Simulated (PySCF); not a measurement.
B(H)3(NH3) (BH6N), SMILES B.N (of its parts, which are bonded in the computed structure), neutral, multiplicity 1.

The structure is a stationary point at r2SCAN-D4/def2-TZVP.

All values below come from B3LYP/def2-TZVPD run with PySCF.

The molecule is in vacuum.

Computed frontier levels, gap, dipole moment and polarisability:
```yaml
highest_occupied_level: -7.64 eV
lowest_empty_level: -0.87 eV
orbital_gap: 6.78 eV
dipole_moment: 5.28 D
quadrupole, principal values (traceless, Buckingham form, about the centre of nuclear charge): -0.32, 0.16, 0.16 D·Å
mean_static_polarisability: 32.2 bohr³ (4.77 Å³)
polarisability_principal_values: 31.5, 31.5, 33.7 bohr³
```
